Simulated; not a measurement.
Reactions of C₂H₄BN, SMILES `BC1C=N1`.

Computed with an electronic-structure code on PBE0-D4/def2-TZVP structures; ΔE is electronic, products minus reactants. CBS: MP2 limit from def2 TZ/QZ plus the TZ coupled-cluster correction, frozen cores. This one scheme is used for every species. Functionals use def2-TZVPP. Each species was taken in one conformer, which may not be the lowest.

```
                                                     reaction  PBE-D4 (kcal/mol)
        `BC1C=N1` + `CC(O)[SiH3]` → `BOC(C)[SiH3]` + `C1=NC1`              -29.4
`BC1C=N1` + `F[SiH2]N[SiH3]` → `BN([SiH3])[SiH2]F` + `C1=NC1`              -21.4
      `BC1C=N1` + `N=C([SiH3])S` → `BSC(=N)[SiH3]` + `C1=NC1`              -17.7
                              `BC1C=N1` + H₂ → BH₃ + `C1=NC1`                5.6
                            `BC1C=N1` + H–F → `FC1C=N1` + BH₃               20.7
              `BC1C=N1` + `C[SiH2]O` → `BO[SiH2]C` + `C1=NC1`              -26.4
                      `BC1C=N1` + `BNC` → `BN(B)C` + `C1=NC1`              -14.8
                        `BC1C=N1` + CH₃NH₂ → `CNC1C=N1` + BH₃               15.8
```

Question: Give the CCSD(T)/CBS values in the same order. (Estimate.)

Answer: The calculation gave: -30.5, -22.8, -17.9, 2.5, 21.7, -28.1, -17.7, 14.7 kcal/mol.

Largest T1 diagnostic: 0.015, for `BSC(=N)[SiH3]`.

Wall times of runs on species here (2 to 14 atoms): PBE-D4/def2-TZVPP single point (18 runs), 0.1 to 4.2 s each on 2 to 4 threads; PBE0-D4/def2-TZVP vibrational analysis (14 runs), 0.15 s to 2.2 min each on 2 to 4 threads, plus one NVIDIA H100 GPU for one of the runs. They ran on various AMD EPYC, Arm Neoverse and Intel Xeon processors (where recorded). Some hosts and some GPUs were shared, and the program was a development build.
